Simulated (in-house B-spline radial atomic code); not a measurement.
Atomic self-consistent-field run: the rutherfordium ion Rf⁺. Level of theory: scalar-relativistic (X2C) TPSS, spin-polarised, spherical fractional occupations, Fermi nucleus of rms radius 5.95324 fm; calculated with a B-spline radial code for spherical atoms.

Command:
```bash
python run_scf.py task.json out
```
Settings (nuclear radius in fm, mass in u):
```
Z                104
configuration    [Rn] 5f14 6d1 7s2
hamiltonian      x2c
method           tpss,tpss
spin_polarised   True
nucleus          fermi
rms_radius       5.95324
atomic_mass      267.12179
speed_of_light   137.035999084
```

Output (hartree, bohr):
```
 radial grid: 80 intervals, B-splines of order 8, outer radius 60 bohr

 iter        energy (Eh)    residual
    1      -38526.799692    1.47e-01
    2      -38526.805536    2.52e-03
    3      -38526.805604    7.00e-04
    4      -38526.805613    3.97e-04
    5      -38526.805611    3.07e-04
    6      -38526.805614    1.20e-04
    7      -38526.805614    1.57e-05
    8      -38526.805614    4.38e-06
    9      -38526.805614    1.37e-06
   10      -38526.805614    3.43e-07

 total energy                    -38526.80561
 kinetic                           51179.7184
 electron-nucleus                -103212.4000
 Hartree                           14121.1069
 exchange-correlation               -615.2309

 orbital      occ     eigenvalue          <r>       <r^2>       <1/r>       r_max
 1s up      1.000     -5764.3083    0.0102189 0.000155456     188.869    0.005215
 1s down    1.000     -5764.3084    0.0102189 0.000155456     188.869    0.005215
 2s up      1.000     -1132.0199    0.0459338  0.00258039     46.3018      0.0392
 2s down    1.000     -1132.0193    0.0459338  0.00258039     46.3018      0.0392
 2p up      3.000      -903.6447    0.0446806  0.00247323      29.436     0.03409
 2p down    3.000      -903.6443    0.0446805  0.00247322      29.436     0.03409
 3s up      1.000      -296.9857       0.1213    0.017024     15.8642      0.1131
 3s down    1.000      -296.9857       0.1213    0.017024     15.8642      0.1131
 3p up      3.000      -235.0110     0.127841   0.0191064     11.4934      0.1181
 3p down    3.000      -235.0110     0.127841   0.0191064     11.4934      0.1181
 3d up      5.000      -186.4364     0.118596   0.0164379     10.0984     0.09786
 3d down    5.000      -186.4361     0.118596    0.016438     10.0984     0.09786
 4s up      1.000       -81.2190      0.26125   0.0772524     6.59605       0.251
 4s down    1.000       -81.2186     0.261251   0.0772526     6.59603       0.251
 4p up      3.000       -60.9541     0.285358   0.0926534     5.11911      0.2726
 4p down    3.000       -60.9538     0.285358   0.0926532      5.1191      0.2726
 4d up      5.000       -42.6788     0.296904    0.101399     4.48799      0.2768
 4d down    5.000       -42.6785     0.296903    0.101398     4.48799      0.2768
 5s up      1.000       -19.4344       0.5268    0.310529     2.94271       0.507
 5s down    1.000       -19.4334     0.526811    0.310544     2.94266       0.507
 5p up      3.000       -12.8344     0.597001    0.400285      2.3472      0.5674
 5p down    3.000       -12.8337     0.597024    0.400313     2.34708      0.5674
 4f up      7.000       -25.4421     0.285418   0.0943213     4.11924      0.2353
 4f down    7.000       -25.4417     0.285417   0.0943201     4.11926      0.2353
 5d up      5.000        -6.5191     0.689452    0.539813     1.94556       0.633
 5d down    5.000        -6.5185     0.689408    0.539706     1.94558       0.633
 6s up      1.000        -3.1306      1.14704     1.47074     1.21006       1.051
 6s down    1.000        -3.1241       1.1449     1.46483     1.21266        1.05
 6p up      3.000        -1.5684      1.44728     2.36053    0.901242       1.275
 6p down    3.000        -1.5531      1.44152     2.34102    0.905304       1.272
 5f up      7.000        -0.9441     0.943078      1.0729     1.40539      0.7421
 5f down    7.000        -0.9403     0.939856     1.06378     1.40861      0.7418
 6d up      1.000        -0.3519      2.44691     7.03685    0.522764       1.888
 7s up      1.000        -0.4645      3.02527     10.2576    0.419095       2.663
 7s down    1.000        -0.4400      3.06538     10.5518    0.413251       2.679
```


One-electron X2C: radii and densities carry no picture-change correction, so inner-shell <1/r> comes out high (for 1s by about 2 % at Z = 33, 5 % at 54, 10 % at 75, 30 % at 118) and <r> low.

Timing: the run behind this took 0.38 s of wall time on one thread (processor not recorded).
